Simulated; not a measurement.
Saddle point of C$_{2}$H$_{8}$InN, closed shell (C₂H₈InN ([CH3][In]([CH3])[NH2]) → CH₄InN ([CH3][In][NH]) + CH₄; bonds formed: C2–H4; bonds broken: In1–C2, N3–H4), PBE0-D4/def2-TZVP structure:

```
12
angstrom
In -0.5804 0.4450 -0.4888
C 0.5772 -1.5090 0.5801
N -1.5046 -1.1625 -1.0592
H -0.5307 -1.6214 -0.2627
C 0.3134 2.2918 0.0343
H 0.4952 -1.1213 1.6021
H 1.5743 -1.2716 0.1925
H 0.5544 -2.6009 0.6810
H -2.3134 -1.2725 -1.6629
H 0.2614 2.4218 1.1155
H 1.3581 2.2848 -0.2768
H -0.2052 3.1156 -0.4551
```

Energies are electronic, without zero-point energy. Barriers and step energies count from the start structure reached by relaxing down the imaginary mode; all methods use the PBE0-D4 structures, on which another method's saddle can fall below an end. Program: an electronic-structure code. Basis: def2-TZVPP, with def2-QZVPP for the basis limit. Cores are frozen in the correlated methods. Filled d shells of the heavier atoms are correlated. Core potentials replace the inner electrons of the atoms past krypton. The def2 sets are not built for correlating such inner shells, so the correlated values are less sure here. B3LYP uses VWN-RPA correlation. Extrapolation: Hartree–Fock as exp(−7.88 √X), correlation as X^−2.97.

```
      method  barrier (eV)  step energy (eV)
       SPW92         2.506             1.745
      PBE-D4         2.636             1.498
     BLYP-D4         2.711             1.333
   r2SCAN-D4         2.821             1.646
      B97M-V         2.929             1.595
     PBE0-D4         2.965             1.815
    B3LYP-D4         2.978             1.620
  r2SCAN0-D4         3.071             1.893
    BHLYP-D4             ?             1.961
CAM-B3LYP-D4         3.156             1.866
     wB97X-V             ?             1.969
     wB97M-V         3.160             1.942
      B2PLYP             ?             1.599
    PBE-QIDH         3.101             1.895
  RPA on PBE         2.981             1.580
          HF         3.904             2.258
         MP2         2.947             1.625
        CCSD         3.248             1.874
     CCSD(T)         3.062             1.722
```

(1) Fill in the withheld barriers. (Judge from chemistry; the value comes from the calculation.)

T1 diagnostic: at most 0.023. The restricted Hartree–Fock reference is unstable towards an unrestricted one at one or more of these structures.

## Answers

(1) The calculation gives: BHLYP-D4 3.350; wB97X-V 3.213; B2PLYP 2.983 eV. Each is the energy of the saddle less that of the start structure, by the same method.

For comparison, the barrier by CCSD(T) at an estimated basis limit (MP2 extrapolated from triple and quadruple zeta, plus CCSD(T) − MP2 in triple zeta) is 3.017 eV.

Labels in which every atom is bracketed show which atoms are joined, not bond orders.

For scale, one of the runs: CCSD(T)/def2-TZVPP, 255 basis functions, launched by `dft run in.yaml --threads 8 --pin off --events-out ev --progress --plain --max-ram 19148MiB`. Hardware: 8 CPU threads of an Arm Neoverse V2, shared host. Wall time 110 s; peak host memory 6.3 GiB.
